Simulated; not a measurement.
Species: the thorium ion Th+. Configuration: [Rn] 6d1 7s2. Method: scalar-relativistic Kohn-Sham, exchange-only B88, spin-unpolarised, spherical densities, finite nucleus; Fermi nuclear charge, rms radius 5.7848 fm; computed with a radial shooting solver on a logarithmic mesh with Libxc functionals.

Normalised radial functions P(r) = r R(r), r in bohr:

r              5d       6p
0.002324   0.0002   0.0076
0.003201   0.0005   0.0125
0.004373   0.0011   0.0202
0.006022   0.0026   0.0326
0.008228   0.0058   0.0508
0.01133    0.0130   0.0769
0.01548    0.0280   0.1090
0.02132    0.0588   0.1424
0.02912    0.1147   0.1603
0.0401     0.2089   0.1366
0.05523    0.3361   0.0445
0.07545    0.4459  -0.1005
0.1039     0.4324  -0.2157
0.142      0.1743  -0.1562
0.1955    -0.3085   0.1076
0.2671    -0.6536   0.3103
0.3678    -0.4268   0.1265
0.5024     0.3481  -0.3149
0.6919     1.0783  -0.4383
0.9529     1.1500   0.0643
1.302      0.7093   0.6872
1.793      0.2576   0.8613
2.449      0.0541   0.5739
3.373      0.0053   0.2215
4.608      0.0002   0.0494
6.345      0.0000   0.0050
8.669      0.0000   0.0002
11.94      0.0000   0.0000

5d: eigenvalue -97.137 eV, 2 radial nodes at r = 0.161, 0.443 bohr, <r> = 0.929 bohr, 90 % of the charge inside 1.35 bohr. 6p: eigenvalue -29.537 eV, 4 radial nodes at r = 0.0612, 0.174, 0.404, 0.925 bohr, <r> = 1.87 bohr, 90 % of the charge inside 2.68 bohr.

Timing: the run behind this took 0.16 s of wall time on one thread of Arm Neoverse V2. The host was shared with other jobs, which can slow a run.
